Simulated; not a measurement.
All-electron atom: Cs2+ in [Kr] 4d10 5s1.5 5p5.5 (fractional occupations, a model configuration).

Calculated with a radial shooting solver on a logarithmic mesh with Libxc functionals: scalar-relativistic Kohn-Sham, Wu-Cohen GGA, spin-unpolarised, spherical densities, finite nucleus; Fermi nuclear charge, rms radius 4.8041 fm.

Energy parts (eV):
part                      energy
total                 -211828.36
kinetic                223164.58
electron-nucleus      -511709.36
Hartree                 81903.99
exchange-correlation    -5187.56

Orbitals (lengths in bohr, moments of r in powers of bohr; r(90%) holds 90 % of the orbital's charge):
[
 {"orbital": "1s", "occ.": "2", "eigenvalue (eV)": "-35810.45", "r(90%)": "0.0470", "<r>": "0.02611"},
 {"orbital": "2s", "occ.": "2", "eigenvalue (eV)": "-5632.344", "r(90%)": "0.173", "<r>": "0.1122"},
 {"orbital": "2p", "occ.": "6", "eigenvalue (eV)": "-5055.509", "r(90%)": "0.160", "<r>": "0.09821"},
 {"orbital": "3s", "occ.": "2", "eigenvalue (eV)": "-1184.873", "r(90%)": "0.439", "<r>": "0.2991"},
 {"orbital": "3p", "occ.": "6", "eigenvalue (eV)": "-999.1768", "r(90%)": "0.445", "<r>": "0.2971"},
 {"orbital": "3d", "occ.": "10", "eigenvalue (eV)": "-726.2026", "r(90%)": "0.429", "<r>": "0.2736"},
 {"orbital": "4s", "occ.": "2", "eigenvalue (eV)": "-237.7630", "r(90%)": "0.999", "<r>": "0.6946"},
 {"orbital": "4p", "occ.": "6", "eigenvalue (eV)": "-178.3433", "r(90%)": "1.08", "<r>": "0.7391"},
 {"orbital": "4d", "occ.": "10", "eigenvalue (eV)": "-91.7849", "r(90%)": "1.26", "<r>": "0.8352"},
 {"orbital": "4f", "occ.": "0", "eigenvalue (eV)": "-7.7988", "r(90%)": "3.79", "<r>": "2.004"},
 {"orbital": "5s", "occ.": "1.5", "eigenvalue (eV)": "-43.0631", "r(90%)": "2.44", "<r>": "1.699"},
 {"orbital": "5p", "occ.": "5.5", "eigenvalue (eV)": "-29.1086", "r(90%)": "2.87", "<r>": "1.976"},
 {"orbital": "6s", "occ.": "0", "eigenvalue (eV)": "-11.8739", "r(90%)": "5.73", "<r>": "4.037"}
]

The highest occupied level is 5p at -29.109 eV. The density falls to 0.001 e/bohr^3 at r = 3.81 bohr. Summed over all electrons, <r^2> = 43.86 bohr^2, which gives a Langevin (diamagnetic) susceptibility term of -34.7 x 10^-6 cm^3/mol. The electron density at the nucleus is 3.062e+05 e/bohr^3 (large components only).

The calculation behind this took 0.17 s on one thread (processor not recorded).
